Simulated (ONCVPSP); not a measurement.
## How hard is this Al ONCV potential?

aluminium, optimised norm-conserving Vanderbilt (ONCV), made with ONCVPSP 4.0.1 (LDA (Perdew-Wang 92), scalar-relativistic). Core [He], reference 2s2 2p6 3s2 3p0.75 (charge +0.25). Waves: 2s+3s: rc 1.25 bohr, ncon 4, nbas 7, qcut 8.9 1/bohr, 2 projectors; 2p+3p: rc 1.05 bohr, ncon 4, nbas 7, qcut 13.5 1/bohr, 2 projectors; d scattering state at 0.36 Ha: rc 1.05 bohr, ncon 4, nbas 7, qcut 8.5 1/bohr, 2 projectors, debl 0.8 Ha. Local part: polynomial inside 0.75 bohr (lpopt 5, dvloc0 -1 Ha). Core correction: Teter function, fcfact 4.75, rcfact 1.7.

Problem. For each optimised wave give the share of its norm inside rc, the residual kinetic energy above qcut (Ha) and the cutoffs (Ha) for errors of 10, 1, 0.1 and 0.01 mHa per electron.

Solution.

```csv
wave,norm inside rc,residual KE,10 mHa,1 mHa,0.1 mHa,0.01 mHa
2s,0.970,1.9e-06,19.9,26.4,31.9,36.5
3s,0.064,1.1e-06,13.5,20.0,25.5,30.1
2p,0.910,5.1e-06,59.8,71.6,80.6,88.4
3p,0.022,1.9e-06,43.4,60.8,73.7,84.2
d projector 1,0.025,1.1e-04,10.6,23.5,36.4,125.2
d projector 2,0.048,2.6e-04,16.0,29.1,41.4,119.6
```

The occupied waves need 72 Ha and 81 Ha for 1 and 0.1 mHa.

Time and hardware: the ONCVPSP run behind this took 3.5 s on one thread (processor not recorded).
